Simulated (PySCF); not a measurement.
Intended: HClSi, triplet, geometry from GFN2-xTB (the spin is typed, not shown lowest), PySCF with CASSCF(4,5)/6-31G.

PySCF was given this input:
```python
from pyscf import gto, scf, mcscf
import numpy

mol = gto.Mole()
mol.atom = '''
    Si    0.867279   -0.235154    0.573267
    H     2.082289   -0.468994   -0.181047
    Cl   -0.836717    0.221244   -0.461452
'''
mol.basis = '6-31g'
mol.charge = 0
mol.spin = 2
mol.verbose = 3
mol.build()

mf = scf.ROHF(mol)
mf.kernel()
mc = mcscf.CASSCF(mf, 29, 4)
mc.fix_spin_(ss=2.0)
mc.kernel()
occ = numpy.linalg.eigvalsh(mc.fcisolver.make_rdm1(mc.ci, mc.ncas, mc.nelecas))[::-1]
ss = mc.fcisolver.spin_square(mc.ci, mc.ncas, mc.nelecas)[0]
print('natural occupations', occ.round(4), ' <S^2>', round(ss, 4))
```

What the program printed (banner, timings and long lists left out):

```
converged SCF energy = -748.883961153217
Traceback (most recent call last):
  File "input.py", line 20, in <module>
  File "site-packages/pyscf/mcscf/mc1step.py", line 870, in kernel
  File "site-packages/pyscf/mcscf/casci.py", line 878, in check_sanity
AssertionError
```

Question: Find the mistake and give the fix.

Answer: The active space reaches past the basis. The run stops with an error: `AssertionError`. Mend: 5 orbitals.
```diff
 mf.kernel()
-mc = mcscf.CASSCF(mf, 29, 4)
+mc = mcscf.CASSCF(mf, 5, 4)
 mc.fix_spin_(ss=2.0)
```
The mended run converges to -748.90269 Eh.
